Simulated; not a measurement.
Results of a calculation; reference values are marked as such.
Pd3+, configuration [Kr] 4d7 (the NIST ground configuration).

Code: a radial shooting solver on a logarithmic mesh with Libxc functionals. Model: scalar-relativistic Kohn-Sham, PBE, spin-polarised, spherical densities, point nucleus; open shells are filled with parallel spins first (spin-orbit coupling, left out, can overturn this in heavy ions).

Energy parts (eV):
| part | energy |
|---|---|
| total | -137243.216 |
| kinetic | 142362.341 |
| electron-nucleus | -329895.704 |
| Hartree | 54171.271 |
| exchange-correlation | -3881.123 |

Orbitals (lengths in bohr, moments of r in powers of bohr; <r^-3> diverges for s and p1/2; r(90%) holds 90 % of the orbital's charge):
| orbital | occ. | eigenvalue (eV) | <1/r> | <r^4> | r(90%) | <r^-3> |
|---|---|---|---|---|---|---|
| 1s up | 1 | -24207.86 | 48.24 | 4.882e-06 | 0.0571 | - |
| 1s down | 1 | -24207.86 | 48.24 | 4.882e-06 | 0.0571 | - |
| 2s up | 1 | -3570.373 | 10.94 | 0.0008749 | 0.214 | - |
| 2s down | 1 | -3569.802 | 10.94 | 0.0008748 | 0.214 | - |
| 2p up | 3 | -3205.220 | 10.58 | 0.0006271 | 0.196 | 3504 |
| 2p down | 3 | -3204.788 | 10.58 | 0.0006269 | 0.196 | 3504 |
| 3s up | 1 | -677.8220 | 3.828 | 0.04160 | 0.559 | - |
| 3s down | 1 | -677.5405 | 3.827 | 0.04154 | 0.559 | - |
| 3p up | 3 | -557.8482 | 3.646 | 0.04476 | 0.570 | 618.4 |
| 3p down | 3 | -557.5247 | 3.646 | 0.04466 | 0.570 | 618.2 |
| 3d up | 5 | -367.4211 | 3.419 | 0.04388 | 0.567 | 84.18 |
| 3d down | 5 | -366.9089 | 3.419 | 0.04373 | 0.566 | 84.15 |
| 4s up | 1 | -127.1003 | 1.465 | 1.484 | 1.36 | - |
| 4s down | 1 | -124.7270 | 1.469 | 1.477 | 1.36 | - |
| 4p up | 3 | -92.5082 | 1.320 | 2.226 | 1.51 | 101.9 |
| 4p down | 3 | -90.0411 | 1.324 | 2.231 | 1.51 | 102.7 |
| 4d up | 5 | -42.6896 | 1.018 | 7.023 | 2.01 | 8.930 |
| 4d down | 2 | -40.2690 | 1.012 | 7.493 | 2.04 | 8.863 |
| 5s up | 0 | -31.0885 | 0.5456 | 57.79 | 3.41 | - |
| 5s down | 0 | -29.8926 | 0.5337 | 61.95 | 3.47 | - |
| 5p up | 0 | -23.5703 | 0.4647 | 106.7 | 3.97 | 13.47 |
| 5p down | 0 | -22.6621 | 0.4537 | 115.4 | 4.05 | 12.61 |

The highest occupied level is 4d down at -40.269 eV. For comparison, the ionisation energy in NIST's Atomic Spectra Database is 46 eV (theoretical). In exact Kohn-Sham theory the highest level is minus the ionisation energy, but local and semilocal functionals leave it too shallow, through self-interaction and a potential that decays too fast; potentials with the right tail come closer. The density falls to 0.001 e/bohr^3 at r = 3.12 bohr.

Cost: the run behind this took 0.23 s of wall time on one thread (processor not recorded).
